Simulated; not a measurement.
Reactions of `CC(C)(C)C(=O)CC(=O)C(C)(C)C`.

Program: an electronic-structure code. Geometries: PBE0-D4/def2-TZVP. ΔE: electronic, gas phase. CBS: MP2 limit from def2 TZ/QZ plus the TZ coupled-cluster correction, frozen cores. This one scheme is used for every species. def2 core potentials past Kr. For Ge, Se, Sn outer-core shells are correlated without core-valence functions, which leaves a few kJ/mol of doubt a bond. Scalar relativity is left out up to krypton. Each species was taken in one conformer, which may not be the lowest.

Order these by ΔE at CCSD(T)/CBS, lowest first. (Estimate.)
A. `CC(C)(C)C(=O)CC(=O)C(C)(C)C` + `C[SiH2][SiH2]F` → `C[SiH2][SiH](C)F` + `CC(C)C(=O)CC(=O)C(C)(C)C`
B. `CC(C)(C)C(=O)CC(=O)C(C)(C)C` + H₂ → `CC(C)(C)C(=O)CC=O` + `CC(C)C`
C. `CC(C)(C)C(=O)CC(=O)C(C)(C)C` + `C[O][SnH2][SeH]` → `C[O][SnH2][Se]C` + `CC(C)C(=O)CC(=O)C(C)(C)C`
D. `CC(C)(C)C(=O)CC(=O)C(C)(C)C` → `CC(C)(C)C(=O)CC=O` + `C=C(C)C`
E. `CC(C)(C)C(=O)CC(=O)C(C)(C)C` + `CNB(F)F` → `CN(C)B(F)F` + `CC(C)C(=O)CC(=O)C(C)(C)C`
F. `CC(C)(C)C(=O)CC(=O)C(C)(C)C` + `[CH3][GeH]([NH2])[F]` → `[CH3][GeH]([F])[NH]C(C)(C)C` + `CC(C)(C)C(=O)CC=O`
G. `CC(C)(C)C(=O)CC(=O)C(C)(C)C` + `OC[SeH]` → `C[Se]CO` + `CC(C)C(=O)CC(=O)C(C)(C)C`

A (-49.6 kJ/mol), B (-28.1 kJ/mol), G (-7.5 kJ/mol), C (+7.6 kJ/mol), E (+23.6 kJ/mol), F (+43.8 kJ/mol), D (+119.4 kJ/mol).

Largest T1 diagnostic: 0.014, for `CC(C)(C)C(=O)CC=O`.

Wall-clock times of runs on species here (2 to 33 atoms): PBE0-D4/def2-TZVP relaxation (16 runs), 0.15 s to 1.7 min each on 2 to 11 threads, plus one NVIDIA H100 GPU for 5 of the runs; PBE0-D4/def2-TZVP vibrational analysis (10 runs), 0.15 s to 7.6 min each on 2 to 4 threads. They ran on various AMD EPYC, Arm Neoverse and Intel Xeon processors (where recorded). Some hosts and some GPUs were shared, so the times are rough. The program was a development build.
